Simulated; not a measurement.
Ligand exchange: GeH2(CH3)(SH) + CHF3S → GeH2(SH)2 + C2H3F3

Gas-phase species: GeH2(CH3)(SH), singlet; CHF3S (trifluoromethanethiol) `FC(F)(F)S`, singlet; GeH2(SH)2, singlet; C2H3F3 (1,1,1-trifluoroethane) `CC(F)(F)F`, singlet. The partners trade CH3 for SH: Ge–CH3 and C–SH bonds give way to Ge–SH and C–CH3.

Shapes, held fixed at every level: PBE0-D4/def2-TZVP. Flexible molecules stand in one conformer, not always the lowest. Programs: an electronic-structure code. The zero-point and thermal change to 298 K, harmonic and unscaled (PBE0-D4/def2-TZVP), is +4.6 kJ/mol.

```
               level                    kind  ΔH(298 K) (kJ/mol)  less CCSD(T)/def2-TZVPP core time (sum over the molecules)
    SPW92/def2-TZVPP                     LDA               -98.8                     +4.7                              7.4 s
r2SCAN-D4/def2-TZVPP                meta-GGA              -103.3                     +0.2                               28 s
 B3LYP-D4/def2-TZVPP           global hybrid              -103.6                     -0.1                               26 s
  PBE0-D4/def2-TZVPP           global hybrid              -104.3                     -0.8                               19 s
  wB97X-V/def2-TZVPP  range-separated hybrid              -101.8                     +1.7                               48 s
     CCSD/def2-TZVPP   coupled cluster or CI              -105.5                     -2.0                                  –
  CCSD(T)/def2-TZVPP   coupled cluster or CI              -103.5                      0.0                                  –
```

The highest level, CCSD(T)/def2-TZVPP, gives ΔH(298 K) = -103.5 kJ/mol; the levels span -105.5 to -98.8. The column of differences is taken from that level and isn't an error. No measured value is set beside it here. Relativity is left out for Ge. Outer-core shells of Ge are correlated, in sets that cover them unevenly. Core time is wall time times threads, on shared x86 and Arm servers, and rough.

Cost: 22 timed runs behind this (inputs of 6 to 9 atoms) needed 0.65 to 91 s of wall time each (median 3.8 s), on 2 to 4 threads of AMD EPYC 7R13 or Arm Neoverse V2 (where recorded), plus one NVIDIA H100 GPU for one of the runs. For example: PBE0-D4/def2-TZVPP single point (3 runs), 1.4 to 2.8 s each on 2 threads; PBE0-D4/def2-TZVP vibrational analysis (4 runs), 44 to 91 s each on 2 to 4 threads. The times give a sense of scale, and aren't a controlled comparison. Some hosts and some GPUs were shared, so the times are rough. The program was a development build.
